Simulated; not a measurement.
Reaction (substitution at a C–Al bond): `[CH3][Al]([F])[NH][SiH3]` + `NBF` → `CNBF` + `[F][AlH][NH][SiH3]`

Calculated with an electronic-structure code (gas phase, PBE0-D4/def2-TZVP geometries, no zero-point term in ΔE). CCSD(T)/CBS is the MP2 limit (def2-TZVPP, def2-QZVPP) plus CCSD(T) − MP2 in def2-TZVPP, frozen cores. This one scheme is used for every species. Functionals use def2-TZVPP. B3LYP here is the variant with VWN-RPA as its local correlation; programs differ in this. One conformer a species, not always the lowest.

```json
{"level": "PBE0-D4", "ΔE (kJ/mol)": "81.5", "difference from CCSD(T)/CBS": "-0.7"}
{"level": "ωB97X-V", "ΔE (kJ/mol)": "77.1", "difference from CCSD(T)/CBS": "-5.1"}
{"level": "ωB97M-V", "ΔE (kJ/mol)": "82.8", "difference from CCSD(T)/CBS": "0.6"}
{"level": "B2PLYP", "ΔE (kJ/mol)": "80.1", "difference from CCSD(T)/CBS": "-2.1"}
{"level": "PBE", "ΔE (kJ/mol)": "80.1", "difference from CCSD(T)/CBS": "-2.1"}
{"level": "r2SCAN", "ΔE (kJ/mol)": "85.1", "difference from CCSD(T)/CBS": "2.9"}
{"level": "B3LYP", "ΔE (kJ/mol)": "78.4", "difference from CCSD(T)/CBS": "-3.8"}
{"level": "MP2/def2-TZVPP", "ΔE (kJ/mol)": "83.7", "difference from CCSD(T)/CBS": "1.5"}
{"level": "SCS-MP2/def2-TZVPP", "ΔE (kJ/mol)": "77.4", "difference from CCSD(T)/CBS": "-4.8"}
{"level": "CCSD/def2-TZVPP", "ΔE (kJ/mol)": "78.9", "difference from CCSD(T)/CBS": "-3.3"}
{"level": "CCSD(T)/def2-TZVPP", "ΔE (kJ/mol)": "79.7", "difference from CCSD(T)/CBS": "-2.5"}
{"level": "HF/def2-QZVPP", "ΔE (kJ/mol)": "70.2", "difference from CCSD(T)/CBS": "-12.0"}
{"level": "MP2/def2-QZVPP", "ΔE (kJ/mol)": "85.0", "difference from CCSD(T)/CBS": "2.8"}
{"level": "SCS-MP2/def2-QZVPP", "ΔE (kJ/mol)": "78.9", "difference from CCSD(T)/CBS": "-3.3"}
{"level": "HF/CBS(def2)", "ΔE (kJ/mol)": "70.1", "difference from CCSD(T)/CBS": "-12.1"}
{"level": "CCSD/CBS(def2)", "ΔE (kJ/mol)": "81.3", "difference from CCSD(T)/CBS": "-0.9"}
{"level": "CCSD(T)/CBS", "ΔE (kJ/mol)": "82.2", "difference from CCSD(T)/CBS": "0"}
```

Largest T1 diagnostic among the species: 0.012.

In def2-TZVPP, CCSD(T) changes the Hartree–Fock value by +9.3 kJ/mol (the triples alone add +0.9 kJ/mol) and MP2 changes it by +13.3 kJ/mol.

CCSD(T)/CBS has its own doubt, a few kJ/mol and more with outer-core shells, so smaller differences from it don't rank the levels.

Wall times of runs on species here (6 to 12 atoms): PBE0-D4/def2-TZVPP single point (4 runs), 0.45 to 3.5 s each on 2 to 4 threads; wB97X-V/def2-TZVPP single point (4 runs), 1.1 to 10 s each on 2 to 4 threads; wB97M-V/def2-TZVPP single point (4 runs), 1.6 to 14 s each on 2 to 4 threads; PBE0-D4/def2-TZVP relaxation (4 runs), 3 to 68 s each on 2 to 4 threads; CCSD(T)/def2-TZVPP single point (4 runs), 3.1 s to 2.4 min each on 2 to 4 threads, plus one NVIDIA H100 GPU for one of the runs; PBE0-D4/def2-TZVP vibrational analysis (3 runs), 11 s to 2.1 min each on 2 threads. They ran on various AMD EPYC and Arm Neoverse processors (where recorded). Some hosts and some GPUs were shared, so the times are rough. The program was a development build.
